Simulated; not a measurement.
Reactions of `CCC=CN`.

Program: an electronic-structure code. Geometries: PBE0-D4/def2-TZVP. ΔE: electronic, gas phase. CBS: MP2 limit from def2 TZ/QZ plus the TZ coupled-cluster correction, frozen cores. This one scheme is used for every species. Double bonds are as drawn, so ΔE can hold a change between cis and trans. DFT in def2-TZVPP. B3LYP here is the variant with VWN-RPA as its local correlation; programs differ in this. Elements past krypton have def2 core potentials. For Br, Ge, Ta outer-core shells are correlated without core-valence functions, which leaves a few kJ/mol of doubt a bond. Scalar relativity is left out up to krypton. Each species was taken in one conformer, which may not be the lowest.

```tsv
reaction	CCSD(T)/CBS(def2) (kcal/mol)
`CC/C=C/N` + `[NH]=[Ta]([NH2])([NH2])[NH2]` → `C[N]=[Ta]([NH2])([NH2])[NH2]` + `C/C=C/N`	4.6
`CC/C=C/N` → `C=CN(C)C`	11.6
`CC/C=C/N` + HBr → `CC/C=C\Br` + NH₃	-1.4
`CC/C=C/N` + `[NH2][GeH2][OH]` → `C[NH][GeH2][OH]` + `C/C=C/N`	?
`CC/C=C/N` + H₂ → `C/C=C/N` + CH₄	-16.1
`CC/C=C/N` → `CN1CCC1`	18.2
`CC/C=C/N` + H–F → `N/C=C\F` + `CC`	?
```

(1) Fill in the missing values. (An estimate is asked.)

Largest T1 diagnostic: 0.018, for `[NH]=[Ta]([NH2])([NH2])[NH2]`.

Answers

(1) The calculation gave: `CC/C=C/N` + `[NH2][GeH2][OH]` → `C[NH][GeH2][OH]` + `C/C=C/N`: +8.1 kcal/mol; `CC/C=C/N` + H–F → `N/C=C\F` + `CC`: +12.0 kcal/mol.

Wall-clock times of runs on species here: PBE0-D4/def2-TZVP vibrational analysis (12 runs), 0.15 s to 3.2 min each. They ran on 2 to 4 threads of various AMD EPYC, Arm Neoverse and Intel Xeon processors (where recorded), plus one NVIDIA H100 GPU for one of the runs. Some shared hosts and GPUs; development build.
